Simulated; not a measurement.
The moscovium ion Mc4+, configuration [Rn] 5f14 6d10 7s1 (not the ground configuration).

All-electron calculation, scalar-relativistic Kohn-Sham, PBE, spin-polarised, spherical densities, finite nucleus; open shells are filled with parallel spins first (spin-orbit coupling, left out, can overturn this in heavy ions); Fermi nuclear charge, rms radius 6.1 fm (estimated from 0.836 A^(1/3) + 0.57 fm). Program: a radial shooting solver on a logarithmic mesh with Libxc functionals.

Energy parts (eV):
total: -1372084.15
kinetic: 1861985.46
electron-nucleus: -3693249.70
Hartree: 478702.26
exchange-correlation: -19522.17

Orbitals (lengths in bohr, moments of r in powers of bohr; r(90%) holds 90 % of the orbital's charge):
| orbital | occ. | eigenvalue (eV) | r(90%) | <r^2> |
|---|---|---|---|---|
| 1s up | 1 | -206892.9 | 0.0179 | 0.0001275 |
| 1s down | 1 | -206892.9 | 0.0179 | 0.0001275 |
| 2s up | 1 | -42733.67 | 0.0621 | 0.001846 |
| 2s down | 1 | -42733.66 | 0.0621 | 0.001846 |
| 2p up | 3 | -31458.43 | 0.0662 | 0.001988 |
| 2p down | 3 | -31458.42 | 0.0662 | 0.001988 |
| 3s up | 1 | -11562.92 | 0.152 | 0.01210 |
| 3s down | 1 | -11562.91 | 0.152 | 0.01210 |
| 3p up | 3 | -8567.093 | 0.170 | 0.01490 |
| 3p down | 3 | -8567.077 | 0.170 | 0.01490 |
| 3d up | 5 | -6850.921 | 0.162 | 0.01282 |
| 3d down | 5 | -6850.906 | 0.162 | 0.01282 |
| 4s up | 1 | -3380.635 | 0.313 | 0.05397 |
| 4s down | 1 | -3380.613 | 0.313 | 0.05397 |
| 4p up | 3 | -2412.673 | 0.357 | 0.06975 |
| 4p down | 3 | -2412.648 | 0.357 | 0.06975 |
| 4d up | 5 | -1760.625 | 0.377 | 0.07538 |
| 4d down | 5 | -1760.598 | 0.377 | 0.07538 |
| 4f up | 7 | -1169.272 | 0.368 | 0.06765 |
| 4f down | 7 | -1169.246 | 0.368 | 0.06765 |
| 5s up | 1 | -933.2545 | 0.603 | 0.2060 |
| 5s down | 1 | -933.2222 | 0.603 | 0.2060 |
| 5p up | 3 | -608.9266 | 0.707 | 0.2808 |
| 5p down | 3 | -608.8889 | 0.707 | 0.2808 |
| 5d up | 5 | -368.8759 | 0.808 | 0.3575 |
| 5d down | 5 | -368.8244 | 0.808 | 0.3575 |
| 6s up | 1 | -215.3514 | 1.21 | 0.8257 |
| 6s down | 1 | -215.2791 | 1.21 | 0.8252 |
| 5f up | 7 | -150.9787 | 0.980 | 0.4968 |
| 5f down | 7 | -150.9164 | 0.980 | 0.4965 |
| 6p up | 3 | -124.7272 | 1.52 | 1.291 |
| 6p down | 3 | -124.5645 | 1.52 | 1.286 |
| 6d up | 5 | -59.9624 | 2.08 | 2.297 |
| 6d down | 5 | -59.4593 | 2.07 | 2.277 |
| 7s up | 1 | -54.6741 | 2.69 | 4.049 |
| 7s down | 0 | -53.7998 | 2.70 | 4.057 |

The highest occupied level is 7s up at -54.674 eV. The electron density at the nucleus is 5.385e+07 e/bohr^3 (large components only). Summed over all electrons, <r^2> = 51.41 bohr^2, which gives a Langevin (diamagnetic) susceptibility term of -40.7 x 10^-6 cm^3/mol.

Run time: the calculation behind this needed 0.29 s on one thread (processor not recorded).
